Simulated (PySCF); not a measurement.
Static polarisabilities and like-pair C6 coefficients by linear response at CAM-B3LYP/def2-SVPD (PySCF, frozen core in the response, non-relativistic, gas phase), PBE0-D3(BJ)/def2-SVP geometries, one conformer each; atomic units unless stated. Spin–orbit coupling is left out although an atom past zinc is present.

```
                              species  electrons      α
                 `CS/C(=C\F)C(F)(F)F`         80   72.5
           `C#CC(C#N)=C1[Se]C=C[Se]1`        120  143.1
                      `[se]1cccc1C#N`         74   86.4
`[C]=C=C=C=C=C=C=C=C=C=[C]` [singlet]         66  317.9
      `C=C(C)C([SiH3])([SiH3])[SiH3]`         80  129.3
                    `s1[c+](COC)scc1`         76   91.8
```

Question: Estimate each like-pair C6, largest first.

Answer: 
```tsv
species	C6	ω̄ = 4·C6/(3α²) (eV)
`[C]=C=C=C=C=C=C=C=C=C=[C]` [singlet]	14360	5.2
`C#CC(C#N)=C1[Se]C=C[Se]1`	6400	11.3
`C=C(C)C([SiH3])([SiH3])[SiH3]`	5971	13.0
`s1[c+](COC)scc1`	3387	14.6
`[se]1cccc1C#N`	2611	12.7
`CS/C(=C\F)C(F)(F)F`	2340	16.2
```

The order is that of α. London's effective excitation energy ω̄ runs from 5.2 to 16.2 eV here.

Timing: 6 timed runs behind this (TDDFT CAM-B3LYP/def2-SVPD; inputs of 10 to 21 atoms) took 61 s to 5 min of wall time each (median 2.1 min), on one thread of AMD EPYC 7R43 or Arm Neoverse N1 (where recorded). Some hosts were shared, so the times are rough.
